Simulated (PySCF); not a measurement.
Cost against size for one kind of job: GIAO PBE0/pcSseg-1 NMR shielding, non-relativistic, gas phase in PySCF; work: shieldings, ring-centre shieldings, charges and field gradients. Hardware: one thread, Arm Neoverse N1 (aarch64), no GPU, shared host. Times come from a shared host and carry two figures at best. Peak memory is the resident size of the whole Python process, interpreter and libraries included.

```
                 species (SMILES)  atoms  electrons  basis functions  SCF cycles  wall time  peak memory
                     FCCC1=C(F)C1     13         54              149          14       30 s     0.70 GiB
              O=CO/C=C1/C[SiH2]S1     14         76              180          14       49 s     0.81 GiB
              B[C@@H]1C[C@]1(C)SC     18         62              181          13       51 s     0.87 GiB
                    ClB(Br)C1CCC1     14         88              185          11       53 s     0.80 GiB
                CBC1(CS[SiH3])CC1     21         78              215          13       80 s     0.89 GiB
                B[Si@H](CC1CC1)SC     21         78              215          13       91 s     0.96 GiB
               Br[SiH2][Se]CC1CC1     16        116              219          12       92 s     0.96 GiB
N[C@@H]1C=C[C@@H]([SiH2][AsH2])C1     20         96              227          12       98 s     0.96 GiB
          [SiH3]C#C[SiH2]c1ccccc1     20         86              234          14          ?            ?
               BN(B(F)B(C)C)C1CC1     23         74              235          14    1.7 min      1.1 GiB
```

Question: Estimate the withheld figures.

Answer: `[SiH3]C#C[SiH2]c1ccccc1`: 96 s, 1.1 GiB.
